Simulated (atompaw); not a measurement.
**Building the PAW (atompaw) potential for Li (PBEsol, scalar-relativistic).**

Li, PAW, made with atompaw 4.2.0.5 (PBEsol, scalar-relativistic). Core [He], reference 2s0.75 2p0 (charge +0.25). Waves: 2s (bound); 2s channel at 2.05 Ry; 2p (bound, empty); 2p channel at 2 Ry; 3d channel at 0.25 Ry; 3d channel at 1.95 Ry. Local part: troulliermartins scheme with l = 3 at 0 Ry, radius 2.75 bohr. Core correction: smooth core density matched at 1.75 bohr. Augmentation charge: sinc compensation charge, radius 2.70 bohr; PAW radius 3.00 bohr; waves and projectors: bloechl.

All-electron outer shells of the reference configuration (PBEsol, scalar-relativistic, ld1.x):

```json
{"shell": "1s", "level (eV)": "-53.21", "outermost node (bohr)": "–", "outermost maximum (bohr)": "0.36"}
{"shell": "2s", "level (eV)": "-4.02", "outermost node (bohr)": "0.83", "outermost maximum (bohr)": "3.08"}
{"shell": "2p", "level (eV)": "-2.13", "outermost node (bohr)": "–", "outermost maximum (bohr)": "3.58"}
```

Estimate the cutoffs (Ry, on a coarse ladder) from which the occupation-weighted sum of valence levels, in a spherical-Bessel basis at the reference potential, stays within 10 and 1 mRy of its value at 400 Ry.

6 Ry and 6 Ry.

What does a ghost test show?

No extra level below or beside the all-electron valence levels (s, p, d, f tested).

Is the overlap operator S = 1 + Σ q|β⟩⟨β| positive definite (Bessel basis up to 400 Ry)?

Yes: its lowest eigenvalue is 0.10 (d channel).

The atompaw run behind this took 0.48 s of wall time on one thread (processor not recorded). Launch command: `atompaw < Li.input > Li.log`.
